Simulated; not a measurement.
Values are calculated unless marked as measured or tabulated.
Hs3+, 105 electrons, occupied as [Rn] 5f14 6d3.5 7s1.5 (fractional occupations, a model configuration).

Code: a radial shooting solver on a logarithmic mesh with Libxc functionals. Model: scalar-relativistic Kohn-Sham, r2SCAN, spin-unpolarised, spherical densities, finite nucleus; meta-GGA in the generalised Kohn-Sham scheme; Fermi nuclear charge, rms radius 5.97 fm (estimated from 0.836 A^(1/3) + 0.57 fm).

Energy parts (hartree):
part                        energy
total                  -42528.3658
kinetic                 54626.5524
electron-nucleus      -111727.9964
Hartree                 15207.9853
exchange-correlation     -634.9070

Orbitals (lengths in bohr, moments of r in powers of bohr; <r^-3> diverges for s and p1/2; r(max) is where P^2 peaks):
\begin{tabular}{lrrrrrr}
orbital & occ. & eigenvalue (hartree) & r(max) & <r> & <r^4> & <r^-3> \\ \hline
1s & 2 & -6406.686 & 0.005801 & 0.01051 & 7.846e-08 & - \\
2s & 2 & -1283.633 & 0.03681 & 0.04407 & 9.792e-06 & - \\
2p & 6 & -989.1771 & 0.03346 & 0.04358 & 0.00001108 & 97510 \\
3s & 2 & -341.8935 & 0.1059 & 0.1146 & 0.0003462 & - \\
3p & 6 & -262.6894 & 0.1132 & 0.1231 & 0.0004874 & 25300 \\
3d & 10 & -210.6313 & 0.09364 & 0.1133 & 0.0003899 & 2336 \\
4s & 2 & -96.64948 & 0.2348 & 0.2448 & 0.006515 & - \\
4p & 6 & -70.92603 & 0.2595 & 0.2716 & 0.01014 & 7230 \\
4d & 10 & -51.00455 & 0.2621 & 0.2806 & 0.01239 & 626.9 \\
4f & 14 & -31.96999 & 0.2222 & 0.2679 & 0.01165 & 146.3 \\
5s & 2 & -24.91328 & 0.4718 & 0.4891 & 0.09920 & - \\
5p & 6 & -16.52051 & 0.5351 & 0.5609 & 0.1756 & 1970 \\
5d & 10 & -9.39706 & 0.5903 & 0.6370 & 0.3123 & 149.2 \\
5f & 14 & -2.83306 & 0.6683 & 0.7978 & 0.9784 & 23.51 \\
6s & 2 & -5.12945 & 0.9548 & 1.025 & 1.942 & - \\
6p & 6 & -2.97290 & 1.156 & 1.277 & 4.856 & 361.8 \\
6d & 3.5 & -1.28253 & 1.518 & 1.787 & 20.67 & 16.42 \\
7s & 1.5 & -1.24631 & 2.165 & 2.360 & 53.88 & - \\
\end{tabular}

The highest occupied level is 7s at -33.914 eV. Summed over all electrons, <r^2> = 56.01 bohr^2, which gives a Langevin (diamagnetic) susceptibility term of -44.4 x 10^-6 cm^3/mol.

Run time: the run behind this took 0.22 s (wall time) on one thread (processor not recorded).
